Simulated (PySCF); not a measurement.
Al2(mu-F)2(H)4 (Al2F2H4), SMILES [F][AlH2].[F][AlH2] (of the two monomers; the molecule is their bridged dimer), neutral, multiplicity 1.

Geometry optimised at ωB97X-D3(BJ)/def2-SVP. The isomer is the one that the SMILES or the coordinates give; other isomers of the formula were not compared.

Computed with HF/def2-TZVP (PySCF).

The molecule is in vacuum.

### Question
Estimate the frontier levels, gap, dipole moment and polarisability. (Estimate from the structure and the level; the computed values follow.)

### Answer

| Item | Result |
|---|---|
| highest occupied level | -11.94 eV |
| lowest empty level | 1.97 eV |
| orbital gap | 13.91 eV |
| dipole moment | 0.00 D |
| quadrupole, principal values (traceless, Buckingham form, about the centre of nuclear charge) | -5.92, 0.43, 5.49 D·Å |
| mean static polarisability | 45.2 bohr³ (6.70 Å³) |
| polarisability, principal values | 39.2, 48.2, 48.2 bohr³ |
